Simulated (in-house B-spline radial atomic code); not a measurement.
How numerical settings move a run on At II (At+), [Xe] 4f14 5d10 6s2 6p4. Computed with an all-electron radial atomic-structure program (B-spline basis): Dirac-Hartree-Fock, average of configuration, Fermi nucleus of rms radius 5.53912 fm.

Command:
```bash
python run_scf.py task.json out
```
Settings of the sound reference run:
```
Z                85
electrons        84
configuration    [Xe] 4f14 5d10 6s2 6p4
hamiltonian      dirac
method           hf
spin_polarised   False
nucleus          fermi
rms_radius       5.539119
mass_number      210
atomic_mass      209.9871
speed_of_light   137.036
knot_spacing     0.22
spline_order     8
gauss_points     12
box_radius       35.29
max_iterations   70
damping          0.5
damped_steps     3
diis_vectors     10
tolerance        1e-08
start            Thomas-Fermi
```

Time taken, with all properties: 2.9 s on 1 thread of Arm Neoverse N1, on a shared host.

It converges in 10 iterations to -22909.375863 hartree, with 6p3/2 at -17.3653 eV. The other runs change the listed settings, some to values that make no sense; their results aren't properties of the atom or ion. Radii are in bohr (the nuclear one in fm), a minus after a letter asks for a j subshell, and «unchanged» means within 1e-8 hartree. The run stops when the residual is below 10 × tolerance × max(1, Z/10), or a noise floor if that is larger, and the energy moves by less than 1e-8 × √|E| hartree; so very loose and very tight tolerances often act alike.

```tsv
changed settings	outcome
knot_spacing = 2	converged in 10 iterations, energy +6.26e+03 hartree from the reference, 6p3/2 level +3.8e+00 eV (the program warns: 6p3/2 reaches the box edge; 1s1/2 reaches the box edge)
knot_spacing = 2, gauss_points = 6, max_iterations = 50	converged in 10 iterations, energy +6.27e+03 hartree from the reference, 6p3/2 level +3.6e+00 eV (the program warns: 6p3/2 reaches the box edge; 1s1/2 reaches the box edge)
electrons = 85, configuration = [Xe] 4f14 5d10 6s2 6p4 7s-1, max_iterations = 100	stopped with error: j subshells need the Dirac Hamiltonian and l > 0
knot_spacing = 1.4	converged in 9 iterations, energy +2.55e+03 hartree from the reference, 6p3/2 level +3.4e+00 eV (the program warns: 6p3/2 reaches the box edge; 2s1/2 reaches the box edge)
knot_spacing = 0.75	converged in 9 iterations, energy +7.31e+01 hartree from the reference, 6p3/2 level +1.9e-01 eV (the program warns: 6p3/2 reaches the box edge; 4s1/2 reaches the box edge)
first_knot = 1.18e-06, max_iterations = 75, damping = 0	converged in 9 iterations, energy +7.63e-07 hartree from the reference, 6p3/2 level +9.9e-06 eV
knot_spacing = 0.15	converged in 9 iterations, energy -3.44e-07 hartree from the reference, 6p3/2 level -1.6e-06 eV
damped_steps = 0	converged in 8 iterations, energy unchanged, 6p3/2 level -2.6e-06 eV
method = revtpss,revtpss	stopped with error: meta-GGAs are not served with the Dirac Hamiltonian
knot_spacing = 1	converged in 9 iterations, energy +1.22e+02 hartree from the reference, 6p3/2 level -1.8e+00 eV (the program warns: 6p3/2 reaches the box edge; 3p1/2 reaches the box edge)
knot_spacing = 0.4	converged in 10 iterations, energy +2.26e-02 hartree from the reference, 6p3/2 level +3.6e-05 eV
first_knot = 0.000118	converged in 10 iterations, energy -8.11e-06 hartree from the reference
electrons = 85, configuration = [Xe] 4f14 5d10 6s2 6p4 2f1, max_iterations = 60	stopped with error: there is no 2f shell
first_knot = 1.18e-06	converged in 9 iterations, energy +7.63e-07 hartree from the reference, 6p3/2 level -1.5e-06 eV
spline_order = 6, gauss_points = 5, first_knot = 0.0118, max_iterations = 50, diis_vectors = 4	converged in 10 iterations, energy +3.21e+02 hartree from the reference, 6p3/2 level -1.6e-02 eV
damped_steps = 30	converged in 19 iterations, energy unchanged, 6p3/2 level -7.5e-06 eV
first_knot = 0.0118	converged in 10 iterations, energy +1.51e+01 hartree from the reference, 6p3/2 level +2.5e-02 eV
first_knot = 0.0353	converged in 9 iterations, energy +1.57e+02 hartree from the reference, 6p3/2 level +3.1e-01 eV
```

Question: What happens with first_knot = 0.00353?

Answer: Converged in 10 iterations, energy +1.09e+00 hartree from the reference, 6p3/2 level +1.4e-03 eV.

Question: What happens with knot_spacing = 0.55?

Answer: Converged in 10 iterations, energy +2.63e+00 hartree from the reference, 6p3/2 level -7.4e-03 eV.

Question: What happens with first_knot = 0.00118?

Answer: Converged in 10 iterations, energy +1.72e+00 hartree from the reference, 6p3/2 level -7.1e-04 eV.

Question: What happens with gauss_points = 4, box_radius = 10.59, max_iterations = 75, damping = 0.8?

Answer: Converged in 10 iterations, energy +3.04e-05 hartree from the reference, 6p3/2 level +1.8e-04 eV (the program warns: 6p3/2 reaches the box edge; 6p1/2 reaches the box edge).
